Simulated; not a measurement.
Coulomb parameter of the 5f shell of the curium ion Cm3+ in the model configuration [Rn] 5f6 7p1, as a second difference U = [E(n + 0.5) + E(n - 0.5) - 2 E(n)] / (0.5)^2 with all orbitals relaxed. "Bare": the charge of the atom changes with n. "Screened": the 7p shell takes up the change at fixed total charge, which measures U(5f,5f) + U(7p,7p) - 2 U(5f,7p). All-electron calculation, scalar-relativistic Kohn-Sham, PBE, spin-unpolarised, spherical densities, finite nucleus; Fermi nuclear charge, rms radius 5.8153 fm. Program: a radial shooting solver on a logarithmic mesh with Libxc functionals.

\begin{tabular}{lrr}
case & configuration & E - E(n) (eV) \\ \hline
start & [Rn] 5f6 7p1 & 0.000 \\
bare +0.5 & [Rn] 5f6.5 7p1 & -17.290 \\
bare -0.5 & [Rn] 5f5.5 7p1 & 21.110 \\
screened +0.5 & [Rn] 5f6.5 7p0.5 & -8.980 \\
screened -0.5 & [Rn] 5f5.5 7p1.5 & 10.405 \\
\end{tabular}

U(bare) = 15.279 eV, U(screened by 7p) = 5.700 eV, against the Slater integral F0(5f,5f) = 21.470 eV with frozen orbitals.

Cost: 5 timed runs behind this needed 0.16 to 0.18 s of wall time each (median 0.17 s), on one thread (processor not recorded).
